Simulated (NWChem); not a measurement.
System: C$_{4}$H$_{5}$FO; SMILES C1(C)COC=1F

NWChem input:

```
start job
memory heap 200 mb stack 900 mb global 1100 mb
geometry units angstroms noautosym
  C      0.911852    -1.910407     0.003469
  C      0.072704    -0.687920    -0.002547
  C      0.195236     0.645898    -0.005883
  F      1.139773     1.542126    -0.014007
  O     -1.095108     1.047593     0.005698
  C     -1.408717    -0.382099     0.015881
  H      1.351378    -2.124836     1.036571
  H      1.772176    -1.820012    -0.739658
  H      0.277598    -2.808590    -0.300000
  H     -1.967207    -0.633259     0.930853
  H     -1.986186    -0.644263    -0.884157
end
basis spherical
  * library def2-svp
end
dft
  xc pbe0
  grid fine
  iterations 150
end
driver
  maxiter 120
  tight
end
task dft optimize
task dft freq
```

The level has its own optimisation; frequencies are unscaled. Brackets give each atom's bonded neighbours.

Task: Predict the main results of this run. (PBE0/def2-SVP.) Quantities: r C–C [C(CCC)–C(CHHH)] (Å); r C–C [C(CCC)–C(CFO)] (Å); r C–C [C(CCC)–C(CHHO)] (Å); r C–F (Å); highest harmonic frequency (cm⁻¹); lowest (cm⁻¹); zero-point energy (kcal/mol); dipole (D).

Result: The r C–C [C(CCC)–C(CHHH)] (Å) is 1.478, the r C–C [C(CCC)–C(CFO)] (Å) comes out as 1.339 and the r C–C [C(CCC)–C(CHHO)] (Å) comes out as 1.513. The r C–F (Å) is 1.302 and the highest harmonic frequency (cm⁻¹) comes out as 3166. The lowest (cm⁻¹) comes out as 136, the zero-point energy (kcal/mol) comes out as 52.8 and the dipole (D) is 2.24.
